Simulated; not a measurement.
`BC[SiH3]` + `[AlH2][O]B1CC1` → `BB1CC1` + `[AlH2][O]C[SiH3]`  (redistribution)

Program: an electronic-structure code. Geometries: PBE0-D4/def2-TZVP. ΔE: electronic, gas phase. CCSD(T)/CBS adds triple-zeta CCSD(T) − MP2 to the extrapolated MP2 energy (def2 sets, frozen cores). DFT in def2-TZVPP. One conformer a species, not always the lowest.

`BC[SiH3]`:

Cartesian coordinates in Å:
```
B -0.541 -1.147 0.854
C 0.272 -0.695 -0.364
Si 0.211 1.201 -0.373
H -0.023 -1.252 1.929
H -1.721 -1.333 0.765
H -0.145 -0.985 -1.333
H 1.340 -0.929 -0.320
H 0.839 1.755 0.854
H 0.957 1.696 -1.558
H -1.190 1.688 -0.453
```

`[AlH2][O]B1CC1`:

Cartesian coordinates in Å:
```
Al -2.352 1.098 1.000
O -0.929 0.430 0.395
B 0.190 -0.090 -0.081
C 0.986 -0.606 -1.274
C 1.603 -0.603 0.173
H -3.469 0.093 1.478
H -2.448 2.670 1.039
H 1.434 0.079 -1.990
H 0.780 -1.581 -1.707
H 1.776 -1.575 0.625
H 2.428 0.085 0.343
```

`BB1CC1`:

```xyz
10

B     0.979    1.645   -0.185
B     0.166    0.279   -0.031
C    -0.407   -1.041   -0.622
C    -0.650   -0.735    0.821
H     2.162    1.698    0.003
H     0.436    2.669   -0.493
H    -1.233   -0.957   -1.322
H     0.303   -1.821   -0.880
H    -0.110   -1.301    1.575
H    -1.646   -0.437    1.134
```

`[AlH2][O]C[SiH3]`:

Cartesian coordinates in Å:
```
Al 2.220 0.630 -0.396
O 0.949 -0.062 0.478
C -0.383 0.320 0.720
Si -1.559 -0.858 -0.180
H 1.982 2.037 -1.085
H 3.560 -0.199 -0.444
H -0.582 0.287 1.798
H -0.583 1.353 0.400
H -2.974 -0.453 0.051
H -1.269 -0.804 -1.639
H -1.361 -2.250 0.298
```

| species | PBE0 energy (Eh) |
| --- | --- |
| `BC[SiH3]` | -356.45165 |
| `[AlH2][O]B1CC1` | -422.11218 |
| `BB1CC1` | -129.31175 |
| `[AlH2][O]C[SiH3]` | -649.16487 |

(1) Work out ΔE.

Largest T1 diagnostic among the species: 0.014.

## Answers

(1) ΔE = (-129.31175) + (-649.16487) − (-356.45165) − (-422.11218) = 0.08721 Eh = +2.37 eV. CCSD(T)/CBS gives +2.49 eV.

From PBE to PBE0 (25 % exact exchange), in def2-TZVPP and without D4, ΔE moves by +0.13 eV.

Wall times of runs on species here (10 to 11 atoms): PBE0-D4/def2-TZVPP single point (4 runs), 1.9 to 4.9 s each on 2 to 4 threads; PBE0-D4/def2-TZVP relaxation (4 runs), 15 to 51 s each on 2 to 4 threads; CCSD(T)/def2-TZVPP single point (4 runs), 42 s to 9.1 min each on 2 to 4 threads; PBE0-D4/def2-TZVP vibrational analysis (3 runs), 96 s to 3.6 min each on 2 threads. They ran on various AMD EPYC and Arm Neoverse processors. The hosts were shared, so the times are rough. The program was a development build.
